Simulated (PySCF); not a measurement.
An unknown is described by computed data only.

Formula: C5H8F3NO.

* Triplet: lowest triplet excitation (Tamm–Dancoff): 5.38 eV [TDA wB97X-D/def2-SVPD]
* Valence photoelectron: vertical ionisation energy: 9.87 eV [ΔSCF wB97X-D/def2-SVPD]
* 13C NMR: chemical shifts (computed TMS as zero) by class: 167.9 (1 C), 131.8 (1 C), 49.9 (1 C), 24.8 (1 C), 14.7 (1 C) ppm [GIAO PBE0/pcSseg-1]
* Rotational structure: rotational constants A, B, C: 2.053, 0.931, 0.857 GHz [PBE0-D3(BJ)/def2-SVP]
* UV, first state: lowest singlet excitation: 5.83 eV (213 nm, f = 0.001) [TDDFT wB97X-D/def2-SVPD]
* NMR, other nuclei: isotropic shieldings of nuclei other than C and H, by class: 148 (1 N), -85 (1 O), 262 (3 F) ppm [GIAO PBE0/pcSseg-1]

Gas-phase values; electronic properties from PySCF, density fitting. Levels stand in brackets. One conformer (not necessarily the lowest) at the PBE0-D3(BJ)/def2-SVP geometry, without solvent, vibrations or thermal averaging. NMR classes are plain means over equivalent atoms (diastereotopic ones count apart unless rotation or inversion swaps them), as if these changed places fast.

Question: Give a SMILES that accounts for the data.

Answer: Numbering: `[CH3:1][NH:2][C:3](=[O:4])[C@H:5]([CH3:6])[C:7]([F:8])([F:9])[F:10]`. Its formula, C5H8F3NO, gives 1 degree of unsaturation: 0 rings and 1 π bond in the structure found. 5 carbons fall into 5 classes; from least to most shielded: amide carbonyl carbon [C3] (167.9 ppm), CF3 carbon [C7] (131.8 ppm), sp3 carbon next to a carbonyl [C5] (49.9 ppm), N-methyl carbon [C1] (24.8 ppm), methyl carbon [C6] (14.7 ppm). The other shieldings belong to: 148 ppm, amide nitrogen [N2]; -85 ppm, amide oxygen [O4]; 262 ppm, fluorine of a CF3 group [F8/F9/F10]. The first electron is taken from the HOMO, whose largest Löwdin shares are 0.44 on the amide nitrogen, 0.27 on the amide oxygen, 0.09 on the N-methyl carbon and 0.08 on the amide carbonyl carbon. The optimised geometry has point group C1 and is an asymmetric top. Structure: `CNC(=O)[C@H](C)C(F)(F)F`. Computed isomers that give other values at the same levels: `CCNC(=O)CC(F)(F)F` (rotational constant A: 2.799 GHz; this holds for the one conformer computed); `CCC(=O)NCC(F)(F)F` (rotational constant A: 3.060 GHz; this holds for the one conformer computed). The assignments are read from this structure; whether some other isomer fits the data as well wasn't checked. The mirror image fits equally.

The values belong to the conformer `[CH3:1][NH:2][C:3](=[O:4])[C@H:5]([CH3:6])[C:7]([F:8])([F:9])[F:10]`: C1–N2–C3–O4 -2°, N2–C3–C5–C6 76°, C3–C5–C7–F8 71°.

Wall-clock times with 18 atoms in the input: PBE0/pcSseg-1 NMR shielding, 71 s; PBE0-D3(BJ)/def2-SVP geometry optimisation (3 runs), 2 to 24 min each; TDDFT wB97X-D/def2-SVPD, 9.9 min. They ran on one thread of Intel Xeon at 2.5 GHz (where recorded). This isn't a like-for-like benchmark. Some hosts were shared with other jobs, which can slow a run.
